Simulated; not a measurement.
Values are calculated unless marked as measured or tabulated.
The hassium ion Hs14+, 94 electrons, occupied as [Rn] 5f8. Code: a radial shooting solver on a logarithmic mesh with Libxc functionals. Model: scalar-relativistic Kohn-Sham, r2SCAN, spin-polarised, spherical densities, finite nucleus; open shells are filled with parallel spins first (spin-orbit coupling, left out, can overturn this in heavy ions); meta-GGA in the generalised Kohn-Sham scheme; Fermi nuclear charge, rms radius 5.97 fm (estimated from 0.836 A^(1/3) + 0.57 fm).

X-ray form factor f0, the Fourier transform of the density (f0(0) = 94):

sin(theta)/lambda (1/angstrom)  f0 (electrons)
0.05                                    93.550
0.1                                     92.229
0.15                                    90.126
0.2                                     87.373
0.25                                    84.131
0.3                                     80.569
0.4                                     73.118
0.5                                     66.016
0.6                                     59.770
0.8                                     50.015
1                                       42.898
1.25                                    36.204
1.5                                     31.048
2                                       23.240

The run behind this took 0.3 s on one thread (processor not recorded).
